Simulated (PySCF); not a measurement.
silylphosphine (H5PSi), singlet, at a GFN2-xTB geometry; DF-MP2/cc-pVDZ in PySCF.

A correct input:

Here is a job for PySCF.
```python
from pyscf import gto, scf, mp

mol = gto.M(
    atom='''
Si   -1.058268    0.096788    0.220006
P     1.099460   -0.077151   -0.338154
H    -1.786649   -0.873053   -0.596326
H    -1.469203    1.463529   -0.097295
H    -1.309633   -0.171919    1.638054
H     1.313185   -1.275946    0.317205
H     1.576150    0.659623    0.730591
''',
    basis='cc-pvdz',
    charge=0,
    spin=0,
    verbose=4,
)

mf = scf.RHF(mol)
mf = mf.density_fit(auxbasis='def2-universal-jkfit')
mf.kernel()

pt = mp.MP2(mf, frozen=10)
pt.kernel()
print('E(MP2) = %.10f' % pt.e_tot)
```

It converges to -632.80255 Eh.

Edit:
```diff
-pt = mp.MP2(mf, frozen=10)
+pt = mp.MP2(mf, frozen=[1, 2, 3, 4, 5, 6, 7, 8, 9, 10])
 pt.kernel()
```

Q: Predict the outcome of the edited job.

A: The frozen orbitals were listed from 1, but PySCF counts from 0. The run ends without an error, but with the wrong result: -632.76122 Eh against -632.80255 Eh for the correct input (25.94 kcal/mol). Signs: MP2 correlation energy -0.1909 Eh in place of -0.2323 Eh.

Edit:
```diff
-pt = mp.MP2(mf, frozen=10)
+pt = mp.MP2(mf)
 pt.kernel()
+pt.frozen = 10
 print('E(MP2) = %.10f' % pt.e_tot)
```

Q: What does the program do after this edit?

A: frozen was set behind kernel(). The run ends without an error, but with the wrong result: -632.81761 Eh against -632.80255 Eh for the correct input (-9.45 kcal/mol). Signs: MP2 correlation energy -0.2473 Eh in place of -0.2323 Eh.

Edit:
```diff
-pt = mp.MP2(mf, frozen=10)
+pt = mp.MP2(mf)
 pt.kernel()
```

Q: What happens when this is run?

A: frozen was left out, so core electrons are correlated in a valence basis. The run ends without an error, but with the wrong result: -632.81761 Eh against -632.80255 Eh for the correct input (-9.45 kcal/mol). Signs: MP2 correlation energy -0.2473 Eh in place of -0.2323 Eh.

Edit:
```diff
-pt = mp.MP2(mf, frozen=10)
-pt.kernel()
+pt = mp.MP2(mf)
+pt.kernel(10)
 print('E(MP2) = %.10f' % pt.e_tot)
```

Q: What happens when this is run?

A: The core count was passed to kernel() in place of the constructor. The run ends without an error, but with the wrong result: -632.81761 Eh against -632.80255 Eh for the correct input (-9.45 kcal/mol). Signs: MP2 correlation energy -0.2473 Eh in place of -0.2323 Eh.
